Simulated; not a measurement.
Program: an electronic-structure code. Geometries: PBE0-D4/def2-TZVP. ΔE: electronic, gas phase. CBS: MP2 limit from def2 TZ/QZ plus the TZ coupled-cluster correction, frozen cores. DFT in def2-TZVPP. For Ge, Se outer-core shells are correlated without core-valence functions, which leaves a few kJ/mol of doubt a bond. Scalar relativity is left out up to krypton. Each species was taken in one conformer, which may not be the lowest.

Consider the redistribution: `COB(C)[SeH]` + `B[CH2][GeH2][NH2]` → `B[CH2][GeH2][SeH]` + `COB(C)N`.

CCSD(T)/CBS gives -21.5 kcal/mol.

**Question.** Another level gave -22.1 kcal/mol. Which?
A. MP2/def2-TZVPP
B. HF/def2-TZVPP
C. CCSD/def2-TZVPP
D. PBE0/def2-TZVPP

**Answer.** C. CCSD/def2-TZVPP -22.1, HF/def2-TZVPP -26.1, PBE0 -23.3, MP2/def2-TZVPP -20.8 kcal/mol.

Largest T1 diagnostic among the species: 0.011.

From PBE to PBE0 (25 % exact exchange), in def2-TZVPP and without D4, ΔE moves by −1.1 kcal/mol. In def2-TZVPP, CCSD(T) changes the Hartree–Fock value by +4.9 kcal/mol (the triples alone add +0.9 kcal/mol) and MP2 changes it by +5.3 kcal/mol.

CCSD(T)/CBS has its own doubt, a few kJ/mol and more with outer-core shells, so smaller differences from it don't rank the levels.

Wall-clock times of runs on species here (11 to 13 atoms): PBE0-D4/def2-TZVPP single point (4 runs), 3 to 12 s each on 2 to 4 threads; CCSD(T)/def2-TZVPP single point (4 runs), 25 s to 4.9 min each on 2 to 4 threads, plus one NVIDIA H100 GPU for one of the runs. They ran on various AMD EPYC and Arm Neoverse processors. The hosts and some GPUs were shared, and the program was a development build.
